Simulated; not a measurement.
Species: the curium ion Cm3+. Configuration: [Rn] 5f7.

All-electron calculation, scalar-relativistic Kohn-Sham, PBE, spin-polarised, spherical densities, finite nucleus; open shells are filled with parallel spins first (spin-orbit coupling, left out, can overturn this in heavy ions); Fermi nuclear charge, rms radius 5.8153 fm. Program: a radial shooting solver on a logarithmic mesh with Libxc functionals.

Energy parts (eV):
part                       energy
total                  -848943.07
kinetic                1015840.60
electron-nucleus      -2162473.28
Hartree                 311549.59
exchange-correlation    -13859.98

Orbitals (lengths in bohr, moments of r in powers of bohr; r(max) is where P^2 peaks):
orbital	occ.	eigenvalue (eV)	r(max)	<1/r>
1s down	1	-128726.0	0.007511	132.6
1s up	1	-128726.0	0.007511	132.6
2s up	1	-24493.29	0.04519	31.29
2s down	1	-24493.27	0.04519	31.29
2p up	3	-20049.50	0.03909	25.51
2p down	3	-20049.48	0.03909	25.51
3s up	1	-6289.976	0.1283	11.49
3s down	1	-6289.138	0.1282	11.49
3p up	3	-5068.360	0.1321	9.879
3p down	3	-5067.478	0.1321	9.880
3d up	5	-4074.038	0.1082	9.118
3d down	5	-4073.348	0.1082	9.118
4s up	1	-1662.695	0.2849	5.030
4s down	1	-1662.162	0.2849	5.028
4p up	3	-1264.093	0.3065	4.377
4p down	3	-1263.655	0.3065	4.376
4d up	5	-885.9763	0.3091	3.952
4d down	5	-885.4880	0.3092	3.952
4f up	7	-494.1671	0.2662	3.613
4f down	7	-493.3727	0.2664	3.613
5s up	1	-398.1333	0.5858	2.298
5s down	1	-395.4895	0.5848	2.306
5p up	3	-272.6168	0.6531	1.969
5p down	3	-269.1605	0.6515	1.978
5d up	5	-146.5282	0.7325	1.647
5d down	5	-142.3560	0.7297	1.655
6s up	1	-81.4144	1.230	0.9910
6s down	1	-77.4705	1.236	0.9778
6p up	3	-50.7754	1.472	0.7883
6p down	3	-47.8703	1.490	0.7695
5f up	7	-32.2704	0.9179	1.111
5f down	0	-28.1097	0.9160	1.090
6d up	0	-23.6752	2.018	0.5316
7s up	0	-23.5726	2.837	0.4130
7s down	0	-22.7016	2.895	0.4048
6d down	0	-22.2467	2.081	0.5096
7p up	0	-16.8523	3.538	0.3325

The highest occupied level is 5f up at -32.270 eV. The electron density at the nucleus is 9.65e+06 e/bohr^3 (large components only). Summed over all electrons, <r^2> = 50.12 bohr^2, which gives a Langevin (diamagnetic) susceptibility term of -39.7 x 10^-6 cm^3/mol.

Run time: the run behind this took 0.44 s (wall time) on one thread (processor not recorded).
